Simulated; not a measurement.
CH6AlBO can be A, `OC[BH][AlH2]`, or B, `BO[CH2][AlH2]`.

Program: an electronic-structure code. Geometries: PBE0-D4/def2-TZVP. ΔE: electronic, gas phase. CCSD(T)/CBS adds triple-zeta CCSD(T) − MP2 to the extrapolated MP2 energy (def2 sets, frozen cores). DFT in def2-TZVPP. B3LYP here is the variant with VWN-RPA as its local correlation; programs differ in this. Each species was taken in one conformer, which may not be the lowest.

A:

```xyz
10

O    -0.166    0.214   -2.325
C     0.289    0.370   -0.995
B    -0.532   -0.419    0.061
Al   -0.140   -0.427    2.151
H     0.395    0.732   -2.908
H     1.347    0.065   -0.888
H     0.283    1.433   -0.685
H    -1.457   -1.070   -0.348
H     0.812   -1.524    2.810
H    -0.831    0.626    3.128
```

B:

Z-matrix (Å, degrees):
```
C
O 1 1.429
Al 1 1.979 2 112.7
H 1 1.100 2 110.1 3 -124.1
H 1 1.097 2 107.5 3 121.3
B 2 1.337 1 122.8 3 113.5
H 3 1.588 1 117.6 2 169.9
H 3 1.584 1 120.4 2 -11.2
H 6 1.205 2 120.2 1 0.8
H 6 1.197 2 117.0 1 -179.1
```

(1) Which is lower in electronic energy at CCSD(T)/CBS, and by how much? (Best estimate.)

(2) Give E(B) − E(A) in kJ/mol with B2PLYP, PBE-D4, r2SCAN-D4, CCSD(T)/def2-TZVPP, B3LYP-D4, BLYP-D4, B3LYP. (An estimate is asked.)

(3) Does the order hold for the free energy at 298.15 K (harmonic terms from PBE0-D4)? (Estimate.)

Largest T1 diagnostic: 0.014.

## Answers

(1) Computed: B, by 158.7 kJ/mol.

(2) Computed: B2PLYP -166.2, PBE-D4 -149.0, r2SCAN-D4 -156.7, CCSD(T)/def2-TZVPP -160.6, B3LYP-D4 -163.8, BLYP-D4 -165.1, B3LYP -162.4. None reverses the order clearly.

(3) Computed: Yes: G(B) − G(A) = -157.3 kJ/mol, for one conformer each. Modes under 60 cm⁻¹, often nearly free rotors, make the harmonic entropy too high.

Leaving LDA and LC-ωPBE aside and taking each functional with its dispersion term where it has one, the values, not all of them listed here, spread over 19.0 kJ/mol, from CAM-B3LYP-D4 to revPBE-D4. LDA lies −5.6 kJ/mol from PBE without D4. At CCSD(T), def2-SVP lies −18.5 kJ/mol from the extrapolated value and def2-TZVPP −1.9 kJ/mol.

Wall times of runs on species here (10 atoms): BLYP-D4/def2-TZVPP single point (2 runs), 2.5 to 2.8 s each; CCSD(T)/def2-SVP single point (2 runs), 3.4 to 3.5 s each; PBE-D4/def2-TZVPP single point (2 runs), 3.2 to 4.4 s each; B3LYP-D4/def2-TZVPP single point (2 runs), 5.5 to 6.5 s each; PBE0-D4/def2-TZVP relaxation (2 runs), 45 s to 1.7 min each; PBE0-D4/def2-TZVP vibrational analysis (2 runs), 2.4 to 2.5 min each. They ran on 2 threads of Arm Neoverse V2 or Intel Xeon Platinum 8259CL. The hosts were shared with other jobs. The program was a development build.
